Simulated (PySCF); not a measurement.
Input for PySCF:
```python
from pyscf import gto, scf

mol = gto.M(
    atom='''
C    -2.844643    0.046497    0.040606
C    -1.484837    0.022256    0.022423
C    -0.767213   -1.124167   -0.469410
C     0.594768   -1.137059   -0.484735
C     1.338648   -0.029430   -0.018316
C     2.804917   -0.040427   -0.039321
C     0.647402    1.107108    0.466270
C    -0.712654    1.143383    0.491092
H    -3.429111   -0.790144   -0.311220
H    -3.389244    0.903722    0.406597
H    -1.332657   -1.972902   -0.824465
H     1.125854   -2.001671   -0.854636
H     3.211639   -1.015491   -0.292124
H     3.208882    0.298395    0.916414
H     3.162100    0.687178   -0.774959
H     1.221441    1.950962    0.820080
H    -1.237232    2.010986    0.862656
''',
    basis='6-31g*',
    charge=1,
    spin=0,
    verbose=4,
)

mf = scf.RHF(mol)
mf.kernel()
```

Task: Predict the Mulliken (on the basis functions themselves) charges in atom order from HF/6-31G* (PySCF).

Result: C1 -0.27, C2 -0.02, C3 -0.10, C4 -0.26, C5 0.16, C6 -0.58, C7 -0.25, C8 -0.11, H9 0.29, H10 0.29, H11 0.29, H12 0.28, H13 0.23, H14 0.24, H15 0.25, H16 0.27, H17 0.29

Task: What total energy does HF/6-31G* give?

Result: -307.9321 Eh

Task: What is the computed HOMO-LUMO gap (HF/6-31G*)?

Result: 9.76 eV

Task: Give the number of basis functions at the level HF/6-31G*.

Result: 130

Task: What is the computed HOMO energy (HF/6-31G*)?

Result: -14.49 eV

Task: Give the nuclear repulsion energy at the level HF/6-31G*.

Result: 332.6384 Eh

Task: Roughly what does it cost on one core?

Result: very roughly 12 core-seconds.
